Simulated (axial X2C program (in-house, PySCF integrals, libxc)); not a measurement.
**Ω levels of OPaO from open-shell CI on f(δφ)0 s1 f(π)0**

Computed with an axial X2C code built on PySCF integrals: two-component X2C with atomic mean-field Coulomb and Gaunt terms, basis O dyall-v2z, Pa dyall-v2z (cores contracted in-house). Orbitals come from Hartree–Fock averaged over the configuration Pa f(δφ)0 s1 f(π)0; CI then distributes these electrons over the f(δφ), s, f(π) shells of Pa.

O–Pa–O held linear, both bonds 1.783 Å (near the minimum of the configuration average).

Active spinors (ω > 0):

| shell | ω | ε (eV) | character |
| --- | --- | --- | --- |
| f(δφ) | 5/2 | 4.89 | 100% Pa f |
| f(δφ) | 3/2 | 4.90 | 99% Pa f |
| f(δφ) | 5/2 | 5.20 | 100% Pa f |
| f(δφ) | 7/2 | 5.22 | 100% Pa f |
| s | 1/2 | -2.67 | 74% Pa s, 22% Pa d |
| f(π) | 1/2 | 7.41 | 85% Pa f, 8% O p, 7% Pa p |
| f(π) | 3/2 | 7.44 | 83% Pa f, 8% O p, 8% Pa p |

Lowest levels of this model:

```tsv
Ω	energy (cm⁻¹)	g∥	configuration
1/2	0	2.00	100% s1
5/2	26612	4.23	100% f(δφ)1
3/2	27560	2.02	100% f(δφ)1
```

g∥ is the magnitude of 2⟨Lz + ge Sz⟩ for the +Ω component.

(1) From Ω and g∥ of the lowest level, whose 2⟨Lz + ge Sz⟩ is positive, find ⟨Sz⟩ and ⟨Lz⟩ (ge = 2.0023).

Occupations of the active spinors in the lowest level by ω, shell by shell in order of energy: -7/2: 0.00; -5/2: 0.00 0.00; -3/2: 0.00 0.00; -1/2: 0.00 0.00; 1/2: 1.00 0.00; 3/2: 0.00 0.00; 5/2: 0.00 0.00; 7/2: 0.00. The leading determinant has weight 1.00 among 2.

This point took 1.9 s on 1 thread of Arm Neoverse V2, on a shared host.

Dynamic correlation is missing, so gaps between terms are too wide and other configurations may lie lower; the lowest level listed is that of this model, not necessarily the ground state. At most 6 roots were kept for each Ω > 0 (twice that for Ω = 0) within 3.5 eV of the lowest, so higher up levels can be missing between those listed; levels with Ω > 0 are doubly degenerate and listed once, Ω = 0 levels singly. States that fill the shells left empty in the average are placed too high. The molecule was held linear; bending was not examined.

## Answers

(1) Ω = ⟨Lz⟩ + ⟨Sz⟩ = 1/2 and ⟨Lz⟩ + ge⟨Sz⟩ = 1.000, so ⟨Sz⟩ = 0.50 and ⟨Lz⟩ = 0.00.
